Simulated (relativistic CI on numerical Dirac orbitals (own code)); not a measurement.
## Md97+: computed level list

Calculated at this level of theory: Dirac-Coulomb-Breit CI, KLI orbitals optimised for each configuration, a model potential for QED, unscaled Slater integrals (own radial code, finite nucleus).

Configurations in the expansion (outside the closed core 1s2): 2s2, 2s 2p, 2p2, 2p 3s, 2p 3p, 2s 3s, 2s 3p, 2s 3d, 2s 4s, 2s 4p, 2s 4d, 2s 4f, 3s2, 3s 3p, 3p2. Levels of other configurations are missing.

```
No.  Configuration  Term  J   E (Ry)    %  Next component (%)  Lifetime (s)
  1            2s2    1S  0     0.00   99            1 2p2 3P              
  2          2s 2p   3P°  0    22.54  100                                  
  3          2s 2p   3P°  1    25.58   68              32 1P°      8.84e-11
  4            2p2    3P  0    61.52   66               32 1S      6.30e-12
  5          2s 2p   3P°  2   507.59  100                          8.25e-13
  6          2s 2p   1P°  1   518.03   68              32 3P°      2.84e-15
  7            2p2    3P  1   540.92  100                          3.76e-15
  8            2p2    1D  2   541.92   66               34 3P      3.90e-15
  9            2p2    3P  2  1028.45   66               34 1D      1.92e-15
 10            2p2    1S  0  1036.25   67               33 3P      1.82e-15
 11          2s 3s    3S  1  1738.86  100                          5.92e-16
 12          2s 3s    1S  0  1743.55   99                          7.04e-16
 13          2s 3p   3P°  1  1748.50   66              33 1P°      4.46e-16
 14          2s 3p   3P°  0  1748.90  100                          4.67e-14
 15          2p 3s   3P°  0  1765.69  100                          7.65e-16
 16          2p 3s   3P°  1  1765.92   66              33 1P°      6.55e-16
 17          2p 3p    3D  1  1770.93   74               22 1P      2.88e-16
 18          2p 3p    3P  0  1778.56   66               33 1S      2.82e-16
 19          2s 3p   3P°  2  1892.89  100                          1.46e-14
 20          2s 3p   1P°  1  1893.74   67              33 3P°      5.37e-16
 21          2s 3d    3D  1  1896.18  100                          1.39e-16
 22          2s 3d    3D  2  1896.44   63               37 1D      1.32e-16
 23          2p 3p    3D  2  1918.11   50               33 1D      8.11e-16
 24          2p 3p    3P  1  1918.33   49               30 3S      7.43e-16
 25          2s 3d    3D  3  1929.36  100                          1.67e-16
 26          2s 3d    1D  2  1931.17   62               37 3D      1.66e-16
 27          2p 3s   3P°  2  2255.71  100                          8.02e-16
 28          2p 3s   1P°  1  2256.82   67              33 3P°      4.71e-16
 29          2p 3p    3D  2  2263.91   49               33 1D      2.75e-16
 30          2p 3p    3P  1  2263.99   50               29 3S      2.74e-16
```

Energies count from the lowest computed level; ° marks odd parity; lifetimes are radiative, by E1, M1, E2, M2 decay to levels of this space only; some are left blank where a channel outside the calculation adds to the decay or the decay crosses a small, uncertain gap.

The mean weight of the leading LS term, summed over parents, in these 30 levels is 78 %, and that of the leading jj configuration (from the same eigenvectors) 100 %, so jj coupling describes them better and the LS labels are nominal.

At this charge energies of transitions that change n are usually good to better than 1 %, and those within a shell (Δn = 0) to a few per cent.

LS names give the leading component of a level, which can be under half, so a name can repeat, a term be missing and a line seem to break the LS rules.

Time and hardware: the run behind this took 0.39 s of wall time on one thread (processor not recorded).
